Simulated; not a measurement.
Values are calculated unless marked as measured or tabulated.
Rn XLVI, 41 electrons, occupied as [Kr] 4d5. Code: a radial shooting solver on a logarithmic mesh with Libxc functionals. Model: Dirac Kohn-Sham, exchange-only PBE, spin-unpolarised, spherical densities, finite nucleus; open shells fill j = l - 1/2 first; Fermi nuclear charge, rms radius 5.6915 fm.

Unscreened Slater integrals over Kohn-Sham orbitals (hartree). Large and small components are both included.

\begin{tabular}{lr}
integral & value \\ \hline
F0(4d5/2,4d5/2) & 2.6039 \\
F2(4d5/2,4d5/2) & 1.3232 \\
F4(4d5/2,4d5/2) & 0.90186 \\
F0(4d5/2,4d3/2) & 2.6303 \\
F2(4d5/2,4d3/2) & 1.3335 \\
G2(4d5/2,4d3/2) & 1.3239 \\
G4(4d5/2,4d3/2) & 0.90272 \\
F0(4d5/2,4p3/2) & 2.5790 \\
F2(4d5/2,4p3/2) & 1.3137 \\
G1(4d5/2,4p3/2) & 1.6125 \\
G3(4d5/2,4p3/2) & 1.0387 \\
F0(4d5/2,4p1/2) & 2.6753 \\
G3(4d5/2,4p1/2) & 1.0853 \\
F0(4d3/2,4d3/2) & 2.6580 \\
F2(4d3/2,4d3/2) & 1.3460 \\
F0(4d3/2,4p3/2) & 2.6042 \\
F2(4d3/2,4p3/2) & 1.3208 \\
G1(4d3/2,4p3/2) & 1.5972 \\
G3(4d3/2,4p3/2) & 1.0325 \\
F0(4d3/2,4p1/2) & 2.7046 \\
G1(4d3/2,4p1/2) & 1.7345 \\
F0(4p3/2,4p3/2) & 2.5632 \\
F2(4p3/2,4p3/2) & 1.3276 \\
F0(4p3/2,4p1/2) & 2.6546 \\
G2(4p3/2,4p1/2) & 1.3201 \\
F0(4p1/2,4p1/2) & 2.7625 \\
\end{tabular}

Timing: the calculation behind this took 0.09 s of wall time on one thread (processor not recorded).
